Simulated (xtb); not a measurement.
C5H8O2, charge -1, doublet, geometry from GFN2-xTB (a state made from the parent by changing its charge; the spin is typed, not shown lowest); GFN2-xTB with ALPB(water) (xtb).

A correct input:

xtb was given this input:
```
$ xtb mol.xyz --gfn 2 --chrg -1 --uhf 1 --alpb water --json

# file mol.xyz
15

C      2.63257487     0.01554614     0.27419668
C      1.16782289    -0.44807195     0.17520119
O      0.92078393    -1.69361780     0.29594480
C      0.24304468     0.58412701    -0.04328949
C     -1.13138225     0.48646963    -0.17590116
C     -1.91973971    -0.77115608    -0.11049289
O     -1.91932665     1.65881157    -0.39654464
H      2.95390530     0.51297195    -0.64588571
H      2.77073176     0.71865653     1.10111008
H      3.27346517    -0.84883088     0.44316284
H      0.66432513     1.58904443    -0.11743311
H     -2.65449811    -0.75081861     0.70431814
H     -2.47152176    -0.95628176    -1.04079690
H     -1.20883348    -1.57649715     0.05886382
H     -1.29315508     2.38871685    -0.41682642
```

It converges to -23.14590 Eh.

Edit:
```diff
 # file mol.xyz
-15
+14
-H      2.95390530     0.51297195    -0.64588571
```

Q: What does the program do after this edit?

A: The line of atom 8 (H) was lost. The run ends without an error, but with the wrong result: -22.61513 Eh against -23.14590 Eh for the correct input (333.1 kcal/mol). Signs: gap 1.53 eV in place of 3.12 eV; gradient norm 0.144 Eh/bohr in place of 0.036 Eh/bohr.

Edit:
```diff
-$ xtb mol.xyz --gfn 2 --chrg -1 --uhf 1 --alpb water --json
+$ xtb mol.xyz --gfn 3 --chrg -1 --uhf 1 --alpb water --json
```

Q: What happens when this is run?

A: --gfn 3 names no method. The program accepts it and gives the same energy as the correct input, -23.14590 Eh, so here the slip does no harm.

Edit:
```diff
-H     -1.29315508     2.38871685    -0.41682642
+H    -1,29315508    2.38871685   -0.41682642
```

Q: What does the program do after this edit?

A: A coordinate of atom 15 has a decimal comma. The run ends without an error, but with the wrong result: -23.12176 Eh against -23.14590 Eh for the correct input (15.15 kcal/mol). Signs: gap 3.10 eV in place of 3.12 eV; gradient norm 0.129 Eh/bohr in place of 0.036 Eh/bohr.

Edit:
```diff
-H     -1.20883348    -1.57649715     0.05886382
+H    -1.70646784   -1.01275840   -0.05968588
```

Q: Predict the outcome of the edited job.

A: Atom 14 was placed far too close to atom 6. The run ends without an error, but with the wrong result: -19.74932 Eh against -23.14590 Eh for the correct input (3.40 Eh). Signs: gap 3.11 eV in place of 3.12 eV; gradient norm 17.303 Eh/bohr in place of 0.036 Eh/bohr.
